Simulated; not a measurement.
# Molecular dynamics of F₃H₃OSi

Input file:

```yaml
crystal:
  periodic: [false, false, false]
  atoms:
    - { symbol: Si, position_ang: [-0.269346, 0.031526, -0.119087] }
    - { symbol: H, position_ang: [-0.060494, 0.75759, 1.389536] }
    - { symbol: F, position_ang: [1.154447, -0.70353, 0.085682] }
    - { symbol: F, position_ang: [-0.25817, 1.468701, -0.844228] }
    - { symbol: F, position_ang: [-0.833575, -0.895937, -1.332822] }
    - { symbol: O, position_ang: [-1.702718, -0.354617, 0.908284] }
    - { symbol: H, position_ang: [-2.284193, -1.136235, 0.915398] }
    - { symbol: H, position_ang: [-1.007953, 0.202802, 1.631137] }
basis:
  gaussian: { orbitals: def2-SVP }
hamiltonian:
  xc: b3lyp
md:
  timestep: 0.5
  n_steps: 200
  ensemble: nve
  temperature: 100.0
  initial_velocities: maxwell_boltzmann
  seed: 2983
```

Launched with:

```bash
$ dft run input.yaml --threads 2 --pin off --max-ram 3072MiB --backend cpu --events-out ev --progress --plain --runs-dir out
```

It starts at the highest image of a converged band. Of that band: Neighbouring images differ by up to 1.9 eV, so the band resolves the path poorly. A vibrational analysis at the climbing image gives one clearly imaginary mode, 1359i cm⁻¹: a first-order saddle point.

Output, in part (one step line in 7, the closing report, with atoms numbered from 0):

```
md step     0: t =     0.00 fs  T =   100.0 K  F+E_penalty+E_count = -18117.47762195 eV  E_kin = 0.077556 eV  conserved = -18117.40006595 eV  (25 SCF iters)
md step     7: t =     3.50 fs  T =    84.4 K  F+E_penalty+E_count = -18117.46548271 eV  E_kin = 0.065482 eV  conserved = -18117.40000056 eV  (23 SCF iters)
md step    14: t =     7.00 fs  T =    85.3 K  F+E_penalty+E_count = -18117.46599657 eV  E_kin = 0.066132 eV  conserved = -18117.39986462 eV  (25 SCF iters)
md step    21: t =    10.50 fs  T =   240.4 K  F+E_penalty+E_count = -18117.58611898 eV  E_kin = 0.186412 eV  conserved = -18117.39970676 eV  (24 SCF iters)
md step    28: t =    14.00 fs  T =   639.0 K  F+E_penalty+E_count = -18117.89513843 eV  E_kin = 0.495615 eV  conserved = -18117.39952332 eV  (24 SCF iters)
md step    35: t =    17.50 fs  T =  1358.7 K  F+E_penalty+E_count = -18118.45435126 eV  E_kin = 1.053720 eV  conserved = -18117.40063145 eV  (24 SCF iters)
md step    42: t =    21.00 fs  T =  1873.2 K  F+E_penalty+E_count = -18118.85477793 eV  E_kin = 1.452803 eV  conserved = -18117.40197452 eV  (24 SCF iters)
md step    49: t =    24.50 fs  T =  2112.7 K  F+E_penalty+E_count = -18119.04019533 eV  E_kin = 1.638523 eV  conserved = -18117.40167230 eV  (24 SCF iters)
md step    56: t =    28.00 fs  T =  2183.2 K  F+E_penalty+E_count = -18119.09470420 eV  E_kin = 1.693200 eV  conserved = -18117.40150432 eV  (24 SCF iters)
md step    63: t =    31.50 fs  T =  2286.7 K  F+E_penalty+E_count = -18119.17511266 eV  E_kin = 1.773437 eV  conserved = -18117.40167520 eV  (25 SCF iters)
md step    70: t =    35.00 fs  T =  2485.4 K  F+E_penalty+E_count = -18119.32819855 eV  E_kin = 1.927594 eV  conserved = -18117.40060450 eV  (24 SCF iters)
md step    77: t =    38.50 fs  T =  2640.9 K  F+E_penalty+E_count = -18119.44899668 eV  E_kin = 2.048163 eV  conserved = -18117.40083380 eV  (24 SCF iters)
md step    84: t =    42.00 fs  T =  2553.0 K  F+E_penalty+E_count = -18119.37971610 eV  E_kin = 1.979972 eV  conserved = -18117.39974413 eV  (25 SCF iters)
md step    91: t =    45.50 fs  T =  2398.8 K  F+E_penalty+E_count = -18119.25950816 eV  E_kin = 1.860399 eV  conserved = -18117.39910958 eV  (24 SCF iters)
md step    98: t =    49.00 fs  T =  2180.7 K  F+E_penalty+E_count = -18119.09070411 eV  E_kin = 1.691246 eV  conserved = -18117.39945787 eV  (24 SCF iters)
md step   105: t =    52.50 fs  T =  1989.9 K  F+E_penalty+E_count = -18118.94283049 eV  E_kin = 1.543288 eV  conserved = -18117.39954209 eV  (25 SCF iters)
md step   112: t =    56.00 fs  T =  1831.7 K  F+E_penalty+E_count = -18118.82045296 eV  E_kin = 1.420577 eV  conserved = -18117.39987614 eV  (24 SCF iters)
md step   119: t =    59.50 fs  T =  1799.6 K  F+E_penalty+E_count = -18118.79689560 eV  E_kin = 1.395663 eV  conserved = -18117.40123287 eV  (24 SCF iters)
md step   126: t =    63.00 fs  T =  1810.2 K  F+E_penalty+E_count = -18118.80480259 eV  E_kin = 1.403905 eV  conserved = -18117.40089799 eV  (24 SCF iters)
md step   133: t =    66.50 fs  T =  1934.9 K  F+E_penalty+E_count = -18118.90241275 eV  E_kin = 1.500619 eV  conserved = -18117.40179356 eV  (24 SCF iters)
md step   140: t =    70.00 fs  T =  2073.0 K  F+E_penalty+E_count = -18119.00966230 eV  E_kin = 1.607737 eV  conserved = -18117.40192484 eV  (24 SCF iters)
md step   147: t =    73.50 fs  T =  2140.2 K  F+E_penalty+E_count = -18119.06080771 eV  E_kin = 1.659827 eV  conserved = -18117.40098098 eV  (24 SCF iters)
md step   154: t =    77.00 fs  T =  2273.9 K  F+E_penalty+E_count = -18119.16479106 eV  E_kin = 1.763524 eV  conserved = -18117.40126752 eV  (24 SCF iters)
md step   161: t =    80.50 fs  T =  2426.1 K  F+E_penalty+E_count = -18119.28167672 eV  E_kin = 1.881604 eV  conserved = -18117.40007309 eV  (23 SCF iters)
md step   168: t =    84.00 fs  T =  2551.8 K  F+E_penalty+E_count = -18119.37882030 eV  E_kin = 1.979075 eV  conserved = -18117.39974545 eV  (24 SCF iters)
md step   175: t =    87.50 fs  T =  2531.5 K  F+E_penalty+E_count = -18119.36298131 eV  E_kin = 1.963360 eV  conserved = -18117.39962143 eV  (24 SCF iters)
md step   182: t =    91.00 fs  T =  2384.6 K  F+E_penalty+E_count = -18119.24862345 eV  E_kin = 1.849392 eV  conserved = -18117.39923176 eV  (24 SCF iters)
md step   189: t =    94.50 fs  T =  2089.0 K  F+E_penalty+E_count = -18119.01976510 eV  E_kin = 1.620182 eV  conserved = -18117.39958279 eV  (24 SCF iters)
md step   196: t =    98.00 fs  T =  1898.1 K  F+E_penalty+E_count = -18118.87246136 eV  E_kin = 1.472090 eV  conserved = -18117.40037146 eV  (24 SCF iters)
md step   200: t =   100.00 fs  T =  1876.3 K  F+E_penalty+E_count = -18118.85654145 eV  E_kin = 1.455221 eV  conserved = -18117.40132070 eV  (25 SCF iters)
Total energy: -18118.85682470 eV, -665.8557069054 hartree
Atom 0 at    -0.486272    -0.178591    -0.182196 Å, force     2.154908    -0.225238    -4.355978 eV/Å
Atom 1 at     4.561527     5.988657     5.081083 Å, force    -0.777926    -0.415432     0.350407 eV/Å
Atom 2 at     1.002131    -0.853771     0.206537 Å, force    -2.171591     1.654644     0.469609 eV/Å
Atom 3 at    -0.566621     1.401149    -0.700003 Å, force     0.632942    -1.369377     1.611706 eV/Å
Atom 4 at    -0.563674    -0.856269    -1.687416 Å, force    -0.419650     0.155860     1.374468 eV/Å
Atom 5 at    -1.781619    -0.560277     0.665728 Å, force    -0.256384    -0.169957     0.990068 eV/Å
Atom 6 at    -2.185380     0.000248     1.340607 Å, force     0.059746    -0.045984    -0.089941 eV/Å
Atom 7 at     5.164932     6.311024     4.809706 Å, force     0.777955     0.415485    -0.350338 eV/Å
Dipole moment:    -0.338922     0.232043     0.717688 e Å
```

All steps were run. The conserved energy stayed within 0.26 meV per atom of its start (net change -0.16 meV per atom), so the integration is sound. The kinetic energy rose, since the run started high on the potential surface and went downhill. It ends in pieces (F3HOSi + H2), so much of that is their flight and rotation, not heat. A run of 0.1 ps of so small a system gives no equilibrium averages. The orbitals stay closed-shell, which can raise the energy where a bond breaks towards radicals; this wasn't checked here.

Between its relaxed ends the band would form Si1–O6, H2–H8 and break Si1–H2, O6–H8. These pairs go: Si1–O6 1.81 → 1.59 Å, H2–H8 1.12 → 0.74 Å, Si1–H2 1.69 → 9.55 Å, O6–H8 1.15 → 10.61 Å. In the last frame they stand as after the step (other bonds may differ from the relaxed reactants and products). It ends as F3HOSi + H2. Pairs count as bonded within 1.25 times the sum of covalent radii (0.12 Å more for H–H).

Last frame:

```xyz
8
Properties=species:S:1:pos:R:3
Si -0.486 -0.179 -0.182
H 4.561 5.989 5.081
F 1.002 -0.854 0.206
F -0.567 1.401 -0.700
F -0.564 -0.856 -1.687
O -1.782 -0.560 0.666
H -2.185 0.000 1.341
H 5.165 6.311 4.810
```

Time of the run: 4.9 min on 2 threads of Arm Neoverse V1, on a shared host, peak memory 0.17 GiB.
